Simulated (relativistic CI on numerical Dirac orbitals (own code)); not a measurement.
**Radial parameters of Fr4+**

Calculated at this level of theory: Dirac-Coulomb-Breit CI, orbitals from a KLI potential per configuration, a model potential for QED, valence Slater integrals scaled by 0.85, P86 correlation energy added to each configuration (own radial code, finite nucleus).

Slater integrals F^k, G^k are unscaled and averaged over j, outside the closed core [Xe] 4f14 5d10; ζ comes from projecting the Hamiltonian with its Breit term on Σ l·s of the shell.

- 6s2.6p3: F^2(6p,6p) = 53634, ζ(6p) = 31850 cm⁻¹; <r>(6p) = 2.02, <r^2>(6p) = 4.556 (bohr units).
- 6s.6p4: F^2(6p,6p) = 53783, G^1(6s,6p) = 67225, ζ(6p) = 31513 cm⁻¹; <r>(6s) = 1.687, <r^2>(6s) = 3.171, <r>(6p) = 2.013, <r^2>(6p) = 4.526 (bohr units).
- 6s2.6p2.6d: F^2(6p,6p) = 53890, ζ(6p) = 32805, F^2(6p,6d) = 39980, G^1(6p,6d) = 42567, G^3(6p,6d) = 27293, ζ(6d) = 1808.4 cm⁻¹; <r>(6p) = 2.007, <r^2>(6p) = 4.5, <r>(6d) = 2.747, <r^2>(6d) = 8.436 (bohr units).

Averages of the first 10 configurations, taken without configuration mixing, which lowers the lowest level and can move excited configurations by several eV; other configurations of the list can lie among them:

```json
{"Configuration": "6s2.6p3", "Parity": "odd", "States": "20", "Average energy above the lowest level (eV)": "6.5"}
{"Configuration": "6s.6p4", "Parity": "even", "States": "30", "Average energy above the lowest level (eV)": "25.8"}
{"Configuration": "6s2.6p2.6d", "Parity": "even", "States": "150", "Average energy above the lowest level (eV)": "27.2"}
{"Configuration": "6p5", "Parity": "odd", "States": "6", "Average energy above the lowest level (eV)": "47.7"}
{"Configuration": "6s2.6p2.6f", "Parity": "odd", "States": "210", "Average energy above the lowest level (eV)": "42.2"}
{"Configuration": "6s2.6p2.5f", "Parity": "odd", "States": "210", "Average energy above the lowest level (eV)": "28.7"}
{"Configuration": "6s2.6p2.7s", "Parity": "even", "States": "30", "Average energy above the lowest level (eV)": "29.0"}
{"Configuration": "6s.6p3.6d", "Parity": "odd", "States": "400", "Average energy above the lowest level (eV)": "45.8"}
{"Configuration": "6s2.6p2.7p", "Parity": "odd", "States": "90", "Average energy above the lowest level (eV)": "34.7"}
{"Configuration": "6s2.6p.5f.6d", "Parity": "even", "States": "840", "Average energy above the lowest level (eV)": "49.2"}
```

Timing: the calculation behind this took 3.1 s on one thread of AMD EPYC 7R43 (Zen 3). The host was shared with other jobs, which can slow a run.
